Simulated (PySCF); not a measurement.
Species: C7H12FNSi.
Cartesian coordinates in Å at the PBE0-D3(BJ)/def2-SVP level; atoms count from 1:
```xyz
22
C7H12FNSi angstrom
C      2.114   -0.292   -0.604
C      1.220    0.075    0.565
F      1.980   -0.091    1.719
C      0.802    1.547    0.552
C     -0.082    1.961   -0.626
Si    -1.632    0.895   -0.715
C     -0.964   -0.880   -0.438
C     -2.052   -1.816   -0.232
N     -2.945   -2.535   -0.059
C      0.038   -0.884    0.731
H      2.449   -1.336   -0.510
H      3.002    0.356   -0.610
H      1.603   -0.178   -1.570
H      1.725    2.150    0.579
H      0.282    1.740    1.505
H     -0.363    3.023   -0.534
H      0.465    1.876   -1.580
H     -2.336    0.984   -2.027
H     -2.570    1.216    0.401
H     -0.453   -1.176   -1.371
H     -0.481   -0.618    1.666
H      0.445   -1.897    0.877
```

Level: PBE0/pcSseg-1 in PySCF, non-relativistic, on one gas-phase PBE0-D3(BJ)/def2-SVP geometry that isn't relaxed in the solvent. The solvent is an IEF-PCM continuum (van der Waals radii × 1.2). The model holds no explicit solvent molecules, cavitation or dispersion.

Gas phase at PBE0/pcSseg-1: HOMO -8.44 eV, LUMO 0.32 eV, dipole 4.81 D.

**Question.** What does the continuum do to the energy, the frontier levels and the dipole at PBE0/pcSseg-1 in chloroform and acetonitrile?

**Answer.** 
| solvent | ε | E(solvent) − E(gas) (kcal/mol) | polarisation term (kcal/mol) | distortion of the solute (kcal/mol) | HOMO (eV) | LUMO (eV) | dipole (D) |
| --- | --- | --- | --- | --- | --- | --- | --- |
| chloroform | 4.711 | -6.39 | -7.36 | 0.97 | -8.28 | 0.51 | 5.83 |
| acetonitrile | 35.69 | -8.83 | -10.76 | 1.93 | -8.22 | 0.52 | 6.23 |

The first energy column is the sum of the next two and covers electrostatics alone. From chloroform to acetonitrile the lowering changes by a factor 1.38, Onsager's factor (ε − 1)/(2ε + 1) by 1.35 and ε itself by 7.6.

**Question.** Which radius a makes the point-dipole formula ΔE = −[(ε − 1)/(2ε + 1)]·μ²/a³ give the value in acetonitrile, with the gas-phase dipole?

**Answer.** μ = 1.894 au and |ΔE| = 0.01407 Eh give a = 2.63 Å; the farthest nucleus lies 4.09 Å from the centroid of the nuclei, so such a sphere wouldn't even hold the nuclei. The formula assumes a rigid point dipole at the centre of a sphere.

**Question.** Give the dipole vector in the frame of the coordinates (D, pointing from negative to positive charge), gas and acetonitrile.

**Answer.** Gas (2.72, 3.44, -1.98), solvent (3.55, 4.34, -2.71). Its length changes by +29 % and its direction by 2°.

**Question.** Which Hirshfeld charges (PBE0/pcSseg-1) respond most in acetonitrile (means over atoms taken as equivalent)?

**Answer.** 
```csv
atoms,environment,gas (e),solvent (e),change
N9,nitrile nitrogen,-0.236,-0.301,-0.065
C8,nitrile carbon,+0.075,+0.093,+0.018
F3,alkyl fluorine,-0.105,-0.121,-0.016
H20,methine hydrogen,+0.057,+0.073,+0.016
H17,methylene hydrogen,+0.041,+0.049,+0.008
Si6,SiH2 silicon,+0.353,+0.360,+0.007
H16,methylene hydrogen,+0.049,+0.055,+0.006
C7,sp3 carbon bound to silicon,-0.087,-0.081,+0.006
C5,sp3 carbon bound to silicon,-0.154,-0.149,+0.005
H11/H12/H13,methyl hydrogen,+0.046,+0.050,+0.004
H19,Si–H hydrogen,-0.070,-0.074,-0.004
H22,methylene hydrogen,+0.045,+0.048,+0.003
```

**Question.** Which Mayer bond orders change most in acetonitrile?

**Answer.** 
```tsv
bond	length (Å)	gas	solvent	change
C2–F3	1.392	0.846	0.819	-0.027
C7–C8	1.450	1.025	1.040	+0.015
Si6–C7	1.916	0.797	0.783	-0.014
C7–H20	1.105	0.899	0.885	-0.014
C5–Si6	1.883	0.910	0.923	+0.013
C1–C2	1.517	1.009	1.018	+0.009
C4–C5	1.531	1.019	1.026	+0.007
C8–N9	1.159	3.050	3.056	+0.006
```

Hardware: Arm Neoverse V2, one thread, shared host. Cost: 48 s. This is the whole shielding run at PBE0/pcSseg-1 in acetonitrile, SCF included.
